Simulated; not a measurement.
System: hydrogen fluoride with 2 CH3OH, C$_{2}$H$_{9}$FO$_{2}$, net charge 0, singlet state. SMILES: CO.CO.F
Geometry from a B3LYP-D3(BJ)/def2-TZVP optimisation:
```xyz
14

F      0.9918    -1.6308    -0.4268
H      0.4530    -1.3170     0.3174
C      1.0924     2.0622    -1.0975
O      0.1473     0.9998    -0.9975
H      1.9457     1.9088    -0.4306
H      0.5787     2.9777    -0.8089
H      1.4546     2.1729    -2.1230
H      0.5852     0.1622    -1.2175
C     -1.8247    -0.8886     1.3485
O     -0.4731    -0.4433     1.2232
H     -2.4363    -0.1282     1.8388
H     -1.8140    -1.7846     1.9661
H     -2.2589    -1.1303     0.3749
H     -0.4338     0.3221     0.6117
```
Charge 0, spin multiplicity 1.

Wanted: atomisation energy (electronic, to ground-state atoms), in eV. Valence correlation only, unless marked. Open shells are spin-unrestricted. Spin-orbit coupling is left out. Non-relativistic. The coupled-cluster limit lacks core correlation, which all-electron functionals hold. CBS marks a two-point X^-3 extrapolation of the correlation energy; Hartree-Fock from the larger set.

```tsv
level	program	atomisation energy (eV)	minus last row
HF/STO-3G	unnamed code	40.87	-10.61
PBE0/def2-TZVPD	unnamed code	50.86	-0.62
BHLYP-D4/def2-TZVPD	unnamed code + dftd4	49.45	-2.03
r2SCAN0/def2-TZVPD	unnamed code	50.21	-1.27
CAM-B3LYP/def2-TZVPD	unnamed code	51.45	-0.03
wB97X-V/def2-TZVPD	unnamed code	51.17	-0.31
B2GP-PLYP/def2-TZVPD	unnamed code	50.46	-1.02
B2PLYP-D4/def2-TZVPD	unnamed code + dftd4	50.76	-0.72
RI-MP2/CBS(aug-cc-pVTZ,aug-cc-pVQZ)	unnamed code	52.25	0.77
CCSD(T)/CBS(cc-pVTZ,cc-pVQZ)	unnamed code	51.48	0.00
```
